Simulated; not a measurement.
Ligand exchange: CBr3Cl + BBr2F → CBr3F + BBr2Cl

Gas-phase species: CBr3Cl (tribromochloromethane) `ClC(Br)(Br)Br`, singlet; BBr2F (dibromofluoroborane) `FB(Br)Br`, singlet; CBr3F (tribromofluoromethane) `FC(Br)(Br)Br`, singlet; BBr2Cl (dibromo(chloro)borane) `ClB(Br)Br`, singlet. The partners trade Cl for F: C–Cl and B–F bonds give way to C–F and B–Cl.

Shapes, held fixed at every level: PBE0-D4/def2-TZVP. Programs: an electronic-structure code. The zero-point and thermal change to 298 K, harmonic and unscaled (PBE0-D4/def2-TZVP), is 0.0 kJ/mol.

Task: Estimate the reaction enthalpy at 298 K.

Result: From tabulated heats of formation (Active Thermochemical Tables, NIST-JANAF tables), ΔH(298 K) = +57.4 kJ/mol. Nearest: CCSD(T)/def2-TZVPP (-10.0); farthest: SPW92/def2-TZVPP (-22.8). 0 of 7 levels lie within 10 kJ/mol. The tabulated values of BBr2F, BBr2Cl are in doubt (older tables, estimates, or at odds with other calculations) and kept here. Relativity is left out for Br. Outer-core shells of Br are correlated, in sets that cover them unevenly.

```tsv
level	kind	ΔH (kJ/mol)	computed − measured
SPW92/def2-TZVPP	LDA	+34.6	-22.8
PBE-D4/def2-TZVPP	GGA	+35.4	-21.9
B3LYP-D4/def2-TZVPP	global hybrid	+42.9	-14.4
PBE0-D4/def2-TZVPP	global hybrid	+37.8	-19.6
B2PLYP/def2-TZVPP	double hybrid	+45.3	-12.1
CCSD(T)/def2-SVP	coupled cluster or CI	+39.2	-18.2
CCSD(T)/def2-TZVPP	coupled cluster or CI	+47.3	-10.0
```

Timing: 32 timed runs behind this (inputs of 4 to 5 atoms) took 0.35 s to 3.2 min of wall time each (median 3.6 s), on 2 to 4 threads of various AMD EPYC, Arm Neoverse and Intel Xeon processors, plus one NVIDIA H100 GPU for 3 of the runs. The hosts and some GPUs were shared, and the program was a development build.
